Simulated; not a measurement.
C44H42, a nanocrystal cut from cubic diamond. The state is a triplet with charge 0. Geometry r2SCAN-D4/def2-SVP, that of the neutral singlet; atoms count from 1.

```xyz
86

C     1.622   -0.046   -3.269
C     3.331   -0.419   -1.430
C     1.317    1.033   -1.015
C     1.814   -2.319   -2.157
C    -0.699    2.468   -0.571
C    -0.379    1.388   -2.840
C    -0.202   -0.870   -1.742
C    -2.214    0.571   -1.296
C     0.981    2.102    1.236
C     3.011    0.649    0.807
C     1.509   -1.243    0.099
C     1.172   -0.167    2.346
C    -1.033    3.546    1.680
C    -2.540    1.656    0.975
C    -0.859    1.289    2.783
C    -0.524    0.216    0.531
C    -2.025   -1.662   -0.203
C    -0.319   -2.035    1.633
C    -2.352   -0.580    2.069
C     0.001   -3.120   -0.634
C    -4.044   -0.224    0.239
C    -0.653   -0.964    3.887
C     0.653    0.964   -3.887
C     4.044    0.224   -0.239
C     0.319    2.035   -1.633
C     2.025    1.662    0.203
C    -0.001    3.120    0.634
C     2.352    0.580   -2.069
C     0.859   -1.289   -2.783
C     2.540   -1.656   -0.975
C     0.524   -0.216   -0.531
C     1.033   -3.546   -1.680
C    -1.509    1.243   -0.099
C    -1.172    0.167   -2.346
C    -0.981   -2.102   -1.236
C    -3.011   -0.649   -0.807
C     0.202    0.870    1.742
C     2.214   -0.571    1.296
C     0.699   -2.468    0.571
C     0.379   -1.388    2.840
C    -1.814    2.319    2.157
C    -3.331    0.419    1.430
C    -1.622    0.046    3.269
C    -1.317   -1.033    1.015
H     2.372   -0.357   -4.021
H     4.073   -0.728   -2.191
H     2.563   -2.620   -2.914
H    -1.403    3.197   -1.022
H    -1.085    2.119   -3.279
H    -2.912    1.307   -1.744
H     1.499    2.563    2.101
H     3.519    1.115    1.672
H     1.690    0.303    3.207
H    -1.726    4.291    1.247
H    -0.529    4.030    2.535
H    -3.239    2.388    0.520
H    -0.335    1.754    3.643
H    -2.587   -2.553    0.145
H    -0.887   -2.924    1.974
H    -2.913   -1.474    2.409
H    -0.568   -4.002   -0.284
H    -4.760    0.490   -0.205
H    -4.626   -1.102    0.574
H    -0.145   -0.516    4.760
H    -1.207   -1.847    4.251
H     1.207    1.847   -4.252
H     0.144    0.516   -4.760
H     4.626    1.102   -0.574
H     4.760   -0.490    0.205
H     0.887    2.924   -1.974
H     2.587    2.553   -0.145
H     0.568    4.002    0.284
H     2.913    1.474   -2.409
H     0.335   -1.754   -3.643
H     3.239   -2.388   -0.520
H     0.529   -4.030   -2.535
H     1.726   -4.291   -1.247
H    -1.690   -0.303   -3.207
H    -1.499   -2.563   -2.101
H    -3.519   -1.115   -1.672
H     2.912   -1.307    1.744
H     1.403   -3.197    1.022
H     1.085   -2.119    3.279
H    -2.563    2.620    2.914
H    -4.073    0.728    2.191
H    -2.371    0.357    4.021
```

Single mean-field runs in def2-SVP are fitted with def2-universal-jkfit. The highest occupied level of the charge 0 triplet lies above zero (up to 0.07 eV). By energy differences its removal costs 0.99 eV (vertical, to the charge 1 doublet, at PBE0-D4/def2-SVP); self-interaction error and the lack of diffuse functions both raise the level. At PBE0-D4/def2-SVP a singlet of charge 0 lies 6.59 eV below the triplet at the same geometry.

Estimate the Mulliken populations of the heavy atoms from the PBE0/def2-SVP orbitals of the program.


```json
{"atom": "C1", "charge (e)": "-0.03", "spin (α − β)": "-0.01"}
{"atom": "C2", "charge (e)": "-0.03", "spin (α − β)": "-0.01"}
{"atom": "C3", "charge (e)": "-0.27", "spin (α − β)": "0.02"}
{"atom": "C4", "charge (e)": "-0.03", "spin (α − β)": "-0.01"}
{"atom": "C5", "charge (e)": "0.09", "spin (α − β)": "0.01"}
{"atom": "C6", "charge (e)": "-0.04", "spin (α − β)": "-0.01"}
{"atom": "C7", "charge (e)": "-0.27", "spin (α − β)": "0.02"}
{"atom": "C8", "charge (e)": "0.09", "spin (α − β)": "0.01"}
{"atom": "C9", "charge (e)": "0.09", "spin (α − β)": "0.01"}
{"atom": "C10", "charge (e)": "-0.04", "spin (α − β)": "-0.01"}
{"atom": "C11", "charge (e)": "-0.27", "spin (α − β)": "0.02"}
{"atom": "C12", "charge (e)": "0.09", "spin (α − β)": "0.01"}
{"atom": "C13", "charge (e)": "0.22", "spin (α − β)": "0.00"}
{"atom": "C14", "charge (e)": "0.04", "spin (α − β)": "0.03"}
{"atom": "C15", "charge (e)": "0.04", "spin (α − β)": "0.03"}
{"atom": "C16", "charge (e)": "-0.07", "spin (α − β)": "0.08"}
{"atom": "C17", "charge (e)": "0.09", "spin (α − β)": "0.01"}
{"atom": "C18", "charge (e)": "0.09", "spin (α − β)": "0.01"}
{"atom": "C19", "charge (e)": "0.04", "spin (α − β)": "0.03"}
{"atom": "C20", "charge (e)": "-0.04", "spin (α − β)": "-0.01"}
{"atom": "C21", "charge (e)": "0.22", "spin (α − β)": "0.00"}
{"atom": "C22", "charge (e)": "0.22", "spin (α − β)": "0.00"}
{"atom": "C23", "charge (e)": "0.22", "spin (α − β)": "0.00"}
{"atom": "C24", "charge (e)": "0.22", "spin (α − β)": "0.00"}
{"atom": "C25", "charge (e)": "0.09", "spin (α − β)": "0.01"}
{"atom": "C26", "charge (e)": "0.09", "spin (α − β)": "0.01"}
{"atom": "C27", "charge (e)": "-0.04", "spin (α − β)": "-0.01"}
{"atom": "C28", "charge (e)": "0.04", "spin (α − β)": "0.03"}
{"atom": "C29", "charge (e)": "0.04", "spin (α − β)": "0.03"}
{"atom": "C30", "charge (e)": "0.04", "spin (α − β)": "0.03"}
{"atom": "C31", "charge (e)": "-0.07", "spin (α − β)": "0.08"}
{"atom": "C32", "charge (e)": "0.22", "spin (α − β)": "0.00"}
{"atom": "C33", "charge (e)": "-0.27", "spin (α − β)": "0.02"}
{"atom": "C34", "charge (e)": "0.09", "spin (α − β)": "0.01"}
{"atom": "C35", "charge (e)": "0.09", "spin (α − β)": "0.01"}
{"atom": "C36", "charge (e)": "-0.04", "spin (α − β)": "-0.01"}
{"atom": "C37", "charge (e)": "-0.27", "spin (α − β)": "0.02"}
{"atom": "C38", "charge (e)": "0.09", "spin (α − β)": "0.01"}
{"atom": "C39", "charge (e)": "0.09", "spin (α − β)": "0.01"}
{"atom": "C40", "charge (e)": "-0.04", "spin (α − β)": "-0.01"}
{"atom": "C41", "charge (e)": "-0.03", "spin (α − β)": "-0.01"}
{"atom": "C42", "charge (e)": "-0.03", "spin (α − β)": "-0.01"}
{"atom": "C43", "charge (e)": "-0.03", "spin (α − β)": "-0.01"}
{"atom": "C44", "charge (e)": "-0.27", "spin (α − β)": "0.02"}
```
Mulliken values and Mayer orders depend strongly on the basis.

Where does the spin sit?

Summed by element: C 0.48, H 1.52, of 2 unpaired in all. Largest on single atoms: C31 0.08, C16 0.08, H85 0.06.

And the Mayer bond orders between bonded heavy atoms (over 0.3, the first 40 of 67)?

C1–C23 1.06 (1.53 Å); C1–C28 1.02 (1.54 Å); C1–C29 1.02 (1.54 Å); C2–C24 1.06 (1.53 Å); C2–C28 1.02 (1.54 Å); C2–C30 1.02 (1.54 Å); C3–C25 1.00 (1.54 Å); C3–C26 1.00 (1.54 Å); C3–C28 0.95 (1.54 Å); C3–C31 0.95 (1.56 Å); C4–C29 1.02 (1.54 Å); C4–C30 1.02 (1.54 Å); C4–C32 1.06 (1.53 Å); C5–C25 1.01 (1.53 Å); C5–C27 1.02 (1.54 Å); C5–C33 1.00 (1.54 Å); C6–C23 1.05 (1.53 Å); C6–C25 1.02 (1.54 Å); C6–C34 1.02 (1.54 Å); C7–C29 0.95 (1.54 Å); C7–C31 0.95 (1.56 Å); C7–C34 1.00 (1.54 Å); C7–C35 1.00 (1.54 Å); C8–C33 1.00 (1.54 Å); C8–C34 1.01 (1.53 Å); C8–C36 1.02 (1.54 Å); C9–C26 1.01 (1.53 Å); C9–C27 1.02 (1.54 Å); C9–C37 1.00 (1.54 Å); C10–C24 1.05 (1.53 Å); C10–C26 1.02 (1.54 Å); C10–C38 1.02 (1.54 Å); C11–C30 0.95 (1.54 Å); C11–C31 0.95 (1.56 Å); C11–C38 1.00 (1.54 Å); C11–C39 1.00 (1.54 Å); C12–C37 1.00 (1.54 Å); C12–C38 1.01 (1.53 Å); C12–C40 1.02 (1.54 Å); C13–C27 1.05 (1.53 Å).
